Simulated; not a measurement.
Starting geometry of a relaxation: GeI4 (intended: SMILES [I][Ge]([I])([I])[I]), all coordinates scaled by 1.25.

```xyz
5

I     -1.1424     2.8421    -0.9306
Ge    -0.0002     0.0003    -0.0001
I     -2.2274    -2.2504    -0.4684
I      0.7589     0.1203     3.1078
I      2.6111    -0.7123    -1.7086
```
Charge 0, spin multiplicity 1.

The numbers are results of PBE/def2-TZVP with def2 ECPs, restricted, not measurements.

After 7 energy evaluations the energy has fallen by 89.4 kcal/mol and the intended bonds are there. Against the start: Newly counted as bonds: I1–Ge2 (3.20 → 2.54 Å), Ge2–I3 (3.20 → 2.54 Å), Ge2–I4 (3.20 → 2.54 Å), Ge2–I5 (3.20 → 2.54 Å). The end point (Td): minimum.

Final geometry:
```xyz
5

I     -0.9043     2.2507    -0.7370
Ge     0.0000     0.0000     0.0000
I     -1.7643    -1.7823    -0.3704
I      0.6005     0.0952     2.4610
I      2.0681    -0.5636    -1.3535
```

Bonds are judged by distance (1.2 times the sum of covalent radii, 1.32 for bridging hydrogen, 1.5 where pieces are held stiffly; atoms across a flat four-ring of two O, N, S or halogen bridges, and doubly bridged s-block atoms, are not joined).
